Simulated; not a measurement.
`CBOC=[Se]` → `OB1CC[Se]1`  (isomerisation)

Gas-phase electronic energies from the program, PBE0-D4/def2-TZVP geometries. CBS: MP2 limit from def2 TZ/QZ plus the TZ coupled-cluster correction, frozen cores. Functionals use def2-TZVPP. B3LYP here is the variant with VWN-RPA as its local correlation; programs differ in this. For Se outer-core shells are correlated without core-valence functions, which leaves a few kJ/mol of doubt a bond. Scalar relativity is left out up to krypton. One conformer a species, not always the lowest.

`CBOC=[Se]`:

Cartesian coordinates in Å:
```
C 0.434 0.832 0.992
B 0.867 0.273 -0.388
O 0.254 -0.787 -1.030
C -0.964 -1.286 -0.898
Se -2.459 -0.395 -0.657
H -0.008 1.824 0.837
H -0.298 0.231 1.531
H 1.316 0.995 1.619
H 1.822 0.680 -0.982
H -0.962 -2.368 -1.025
```

`OB1CC[Se]1`:

```xyz
10

O     2.249    0.480    0.101
B     0.952    0.247   -0.172
C    -0.219   -0.208    0.771
C    -1.303   -0.223   -0.322
Se   -0.118    0.349   -1.815
H     2.774    0.753   -0.656
H    -0.067   -1.189    1.231
H    -0.442    0.493    1.580
H    -2.103    0.501   -0.183
H    -1.724   -1.204   -0.535
```

| level | ΔE (kcal/mol) | difference from CCSD(T)/CBS |
| --- | --- | --- |
| PBE-D4 | -35.8 | 0.7 |
| r2SCAN-D4 | -35.2 | 1.3 |
| PBE0-D4 | -39.2 | -2.7 |
| B3LYP-D4 | -31.8 | 4.7 |
| ωB97M-V | -36.9 | -0.4 |
| B2PLYP | -33.3 | 3.2 |
| PBE | -35.5 | 1.0 |
| r2SCAN | -35.2 | 1.3 |
| B3LYP | -31.3 | 5.2 |
| HF/def2-TZVPP | -32.2 | 4.3 |
| MP2/def2-TZVPP | -39.5 | -3.0 |
| CCSD(T)/def2-TZVPP | -36.7 | -0.2 |
| HF/def2-QZVPP | -31.9 | 4.6 |
| MP2/def2-QZVPP | -39.3 | -2.8 |
| HF/CBS(def2) | -31.8 | 4.7 |
| CCSD/CBS(def2) | -37.4 | -0.9 |
| CCSD(T)/CBS | -36.5 | 0 |

Largest T1 diagnostic among the species: 0.017.

In def2-TZVPP, CCSD(T) changes the Hartree–Fock value by −4.4 kcal/mol (the triples alone add +0.8 kcal/mol) and MP2 changes it by −7.3 kcal/mol. From PBE to PBE0 (25 % exact exchange), in def2-TZVPP and without D4, ΔE moves by −3.5 kcal/mol.

CCSD(T)/CBS has its own doubt, a few kJ/mol and more with outer-core shells, so smaller differences from it don't rank the levels.

Wall times of runs on species here (10 atoms): PBE-D4/def2-TZVPP single point (2 runs), 2.7 to 2.8 s each; PBE0-D4/def2-TZVPP single point (2 runs), 3.2 s each; B3LYP-D4/def2-TZVPP single point (2 runs), 5.5 s each; wB97M-V/def2-TZVPP single point (2 runs), 11 to 13 s each; PBE0-D4/def2-TZVP relaxation (2 runs), 27 to 34 s each; CCSD(T)/def2-TZVPP single point (2 runs), 2.2 to 3.5 min each. They ran on 4 threads of Arm Neoverse V1 or Intel Xeon Platinum 8175M. The hosts were shared, and the program was a development build.
